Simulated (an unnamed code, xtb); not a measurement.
# Two structures of CH3NSiZn

Structure a is `N#[C][Zn][SiH3]`, a singlet and structure b is a singlet given by its coordinates. Both are isolated molecules in the gas phase, relaxed with r2SCAN-D4/def2-SVP.

a (Å):

```yaml
atoms:
  - { symbol: C, position_ang: [-2.5178, 1.6188, -0.7225] }
  - { symbol: N, position_ang: [-3.4678, 2.2588, -0.9468] }
  - { symbol: Si, position_ang: [0.9485, -0.7179, 0.0957] }
  - { symbol: Zn, position_ang: [-0.9560, 0.5660, -0.3537] }
  - { symbol: H, position_ang: [0.6158, -1.8845, 0.9714] }
  - { symbol: H, position_ang: [1.5487, -1.2494, -1.1675] }
  - { symbol: H, position_ang: [1.9929, 0.0955, 0.7928] }
```

b (Å):

```tsv
atom	x (Å)	y (Å)	z (Å)
C	0.2903	-0.7482	0.7854
N	-1.1976	1.5079	-1.7839
Si	-1.8269	2.4608	-2.8754
Zn	-0.4749	0.4123	-0.5352
H	-0.4187	-1.5372	1.0853
H	0.5720	-0.1916	1.6943
H	1.1982	-1.2446	0.4050
```

Close contacts (Å): C1–Zn4 1.92, N2–Si3 1.58, N2–Zn4 1.81, C1–H5 1.10, C1–H6 1.10, C1–H7 1.10.

**Question.** Which of the two would you expect CCSD(T)/def2-TZVP electronic energies to favour?

**Answer.** Structure b; the calculation gives E(b) − E(a) = −0.418 eV.

How the difference moves with the method:

```tsv
level	geometry	E(b) − E(a) (eV)	departure from the last row (eV)	job, with rough time for the two
GFN2-xTB	GFN2-xTB	−0.458	−0.040	optimisation
HF/STO-3G	GFN2-xTB	−0.822	−0.403	single point, 2.8 s
r2SCAN-D4/def2-SVP//GFN2-xTB	GFN2-xTB	−0.503	−0.084	single point, 3.1 s
r2SCAN-D4/def2-SVP	r2SCAN-D4/def2-SVP	−0.438	−0.020	optimisation, 31 s
HF/def2-TZVP	r2SCAN-D4/def2-SVP	+0.197	+0.616	part of the CCSD(T) run
MP2/def2-TZVP	r2SCAN-D4/def2-SVP	−0.619	−0.200	part of the CCSD(T) run
CCSD(T)/def2-TZVP	r2SCAN-D4/def2-SVP	−0.418		single point, 2.5 min
```

HF/def2-TZVP puts the two in the other order. The largest departure from CCSD(T)/def2-TZVP is that of HF/def2-TZVP, 0.616 eV.

With harmonic frequencies from r2SCAN-D4/def2-SVP (ideal gas, rigid rotor, one conformer each, 298.15 K, 1 atm): on the last row, ΔE + ΔZPE = −0.190, ΔH = −0.203, ΔG = −0.179 eV.

The correlated steps freeze 12 core orbitals; the last core shell of Zn is correlated, in a basis made for valence electrons. Run with the unnamed code, xtb 6.7.1; the last row on 2 threads of Arm Neoverse V1 on a shared host.
